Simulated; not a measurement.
All-electron atom: Pa II in [Rn] 5f(up 1, down 1) 6d(up 0.5, down 0.5) 7s(up 0.5, down 0.5) (fractional occupations, a model configuration).

Method: scalar-relativistic Kohn-Sham, PBEsol, spin-polarised, spherical densities, point nucleus; computed with a radial shooting solver on a logarithmic mesh with Libxc functionals.

Energy parts (Ry):
total: -54397.9450
kinetic: 63763.6764
electron-nucleus: -137501.4662
Hartree: 20251.5905
exchange-correlation: -911.7457

Orbitals (lengths in bohr, moments of r in powers of bohr; r(max) is where P^2 peaks; r(90%) holds 90 % of the orbital's charge):
\begin{tabular}{lrrrr}
orbital & occ. & eigenvalue (Ry) & r(90%) & r(max) \\ \hline
1s & 2 & -8307.118 & 0.0256 & 0.008276 \\
2s & 2 & -1547.078 & 0.0909 & 0.04909 \\
2p & 6 & -1289.461 & 0.0885 & 0.04185 \\
3s & 2 & -389.3998 & 0.221 & 0.1389 \\
3p & 6 & -317.7260 & 0.231 & 0.1415 \\
3d & 10 & -254.6766 & 0.217 & 0.1155 \\
4s & 2 & -98.77212 & 0.466 & 0.3095 \\
4p & 6 & -75.36066 & 0.506 & 0.3305 \\
4d & 10 & -51.50505 & 0.539 & 0.3338 \\
4f & 14 & -26.08160 & 0.562 & 0.2907 \\
5s & 2 & -22.09175 & 0.962 & 0.6458 \\
5p & 6 & -14.90496 & 1.09 & 0.7179 \\
5d & 10 & -7.27826 & 1.32 & 0.8153 \\
5f & 2 & -0.61001 & 2.60 & 1.112 \\
6s & 2 & -3.80082 & 2.14 & 1.382 \\
6p & 6 & -2.08673 & 2.68 & 1.653 \\
6d & 1 & -0.57657 & 4.58 & 2.407 \\
7s & 1 & -0.67315 & 5.46 & 3.394 \\
\end{tabular}

The highest occupied level is 6d at -7.845 eV. The density falls to 0.001 e/bohr^3 at r = 4.83 bohr. Summed over all electrons, <r^2> = 80.95 bohr^2, which gives a Langevin (diamagnetic) susceptibility term of -64.1 x 10^-6 cm^3/mol.

Run time: the run behind this needed 0.47 s on one thread (processor not recorded).
